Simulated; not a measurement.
Reactions of CH₅BOS (`BSCO`).

Program: an electronic-structure code. Geometries: PBE0-D4/def2-TZVP. ΔE: electronic, gas phase. CCSD(T)/CBS adds triple-zeta CCSD(T) − MP2 to the extrapolated MP2 energy (def2 sets, frozen cores). This one scheme is used for every species, atoms too. Functionals use def2-TZVPP. Open shells (•) are unrestricted, without spin–orbit coupling. Spin–orbit coupling would lower the free atoms: a little for B, C, O, S. Bonds to As, Ge, Se are less sure, by a few kJ/mol each and by 10 to 20 or more in all where they break to atoms, as the def2 sets lack core-valence functions. Scalar relativity is left out up to krypton. Each species was taken in one conformer, which may not be the lowest.

| reaction | CCSD(T)/CBS(def2) (kJ/mol) |
| --- | --- |
| `BSCO` + `[SiH3][SiH2]N[SiH2]Cl` → `BN([SiH2][SiH3])[SiH2]Cl` + `OCS` | -10 |
| `BSCO` + `C[NH][GeH3]` → `B[N](C)[GeH3]` + `OCS` | -45 |
| `BSCO` + `[SiH3]N[SiH3]` → `BN([SiH3])[SiH3]` + `OCS` | -13 |
| `BSCO` + H₂Se → `OC[SeH]` + `BS` | ? |
| `BSCO` + H₂S → `BSCS` + H₂O | ? |
| `BSCO` + `C[SiH](N)Cl` → `BN[SiH](C)Cl` + `OCS` | -21 |
| `BSCO` + `[OH][Al]([OH])[F]` → `B[O][Al]([OH])[F]` + `OCS` | -24 |
| `BSCO` + `CB[SiH2]S` → `BS[SiH2]BC` + `OCS` | 20 |
| `BSCO` → B• + C• + 5 H• + O• + S• | ? |
| `BSCO` + `B[AsH2]` → `B[AsH]CO` + `BS` | 1 |

(1) Fill in the missing values. (An estimate is asked.)

Largest T1 diagnostic: 0.015, for `BS`.

## Answers

(1) The calculation gave: `BSCO` + H₂Se → `OC[SeH]` + `BS`: +3.3 kJ/mol; `BSCO` + H₂S → `BSCS` + H₂O: -33.9 kJ/mol; `BSCO` → B• + C• + 5 H• + O• + S•: +3207.8 kJ/mol.

Wall-clock times of runs on species here (3 to 15 atoms): PBE0-D4/def2-TZVPP single point (22 runs), 0.2 to 8 s each on 2 to 4 threads, plus one NVIDIA H100 GPU for one of the runs; PBE0-D4/def2-TZVP vibrational analysis (19 runs), 0.8 s to 6.3 min each on 2 to 4 threads, plus one NVIDIA H100 GPU for 2 of the runs. They ran on various AMD EPYC, Arm Neoverse and Intel Xeon processors (where recorded). Some hosts and some GPUs were shared, and the program was a development build.
